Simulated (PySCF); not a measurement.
The aim was a calculation of methanethiol (CH4S), singlet, geometry from GFN2-xTB with MP2/3-21G run with PySCF.

Here is a job for PySCF.
```python
from pyscf import gto, scf, mp

mol = gto.M(
    atom='''
C 
S  1 1.821444
H  2 1.331372 1 96.193920
H  1 1.085087 2 106.357345 3 180.000000
H  1 1.085574 4 109.992273 2 -118.733749
H  1 1.085574 1 109.992273 5 -122.532503
''',
    basis='3-21g',
    verbose=4,
)

mf = scf.RHF(mol)
mf.kernel()

pt = mp.MP2(mf)
pt.kernel()
print('E(MP2) = %.10f' % pt.e_tot)
mf.analyze()
```

Output, abridged:

```
number of NR cGTOs = 30
basis = 3-21g
ecp = {}

******** <class 'pyscf.scf.hf.RHF'> ********
method = RHF
initial guess = minao
damping factor = 0
level_shift factor = 0
DIIS = <class 'pyscf.scf.diis.CDIIS'>
diis_start_cycle = 1
diis_space = 8
diis_damp = 0
SCF conv_tol = 1e-09
SCF conv_tol_grad = None
SCF max_cycles = 50
direct_scf = True
direct_scf_tol = 1e-13
Set gradient conv threshold to 3.16228e-05
Initial guess from minao.
site-packages/pyscf/lib/linalg_helper.py:1407: UserWarning: site-packages/pyscf/scf/addons.py:379: matrix a is not strictly positive definite
  warnings.warn('%s:%s: matrix a is not strictly positive definite' %
Traceback (most recent call last):
  File "site-packages/pyscf/lib/linalg_helper.py", line 1401, in cho_solve
  File "site-packages/scipy/linalg/_basic.py", line 300, in solve
  File "site-packages/scipy/linalg/_basic.py", line 84, in _format_emit_errors_warnings
numpy.linalg.LinAlgError: A singular matrix detected: slice(s) [0] are singular.

During handling of the above exception, another exception occurred:

Traceback (most recent call last):
  File "input.py", line 17, in <module>
  File "<string>", line 2, in kernel
  File "site-packages/pyscf/scf/hf.py", line 2099, in scf
  File "site-packages/pyscf/scf/hf.py", line 127, in kernel
  File "site-packages/pyscf/scf/hf.py", line 2491, in get_init_guess
  File "site-packages/pyscf/scf/hf.py", line 2047, in get_init_guess
  File "site-packages/pyscf/scf/hf.py", line 1948, in init_guess_by_minao
  File "site-packages/pyscf/scf/hf.py", line 483, in init_guess_by_minao
  File "site-packages/pyscf/scf/addons.py", line 379, in project_mo_nr2nr
  File "site-packages/pyscf/lib/linalg_helper.py", line 1409, in cho_solve
  File "site-packages/scipy/linalg/_basic.py", line 300, in solve
  File "site-packages/scipy/linalg/_basic.py", line 84, in _format_emit_errors_warnings
numpy.linalg.LinAlgError: A singular matrix detected: slice(s) [0] are singular.
```

**Question.** Why isn't this the intended calculation, and what should change?

**Answer.** Row 6 names one atom for both the bond and the angle. The program stops before any SCF cycle: `numpy.linalg.LinAlgError: A singular matrix detected: slice(s) [0] are singular.`. Mend: name two different atoms.
```diff
 H  1 1.085574 4 109.992273 2 -118.733749
-H  1 1.085574 1 109.992273 5 -122.532503
+H  1 1.085574 4 109.992273 5 -122.532503
 ''',
```
The mended run converges to -435.68125 Eh.
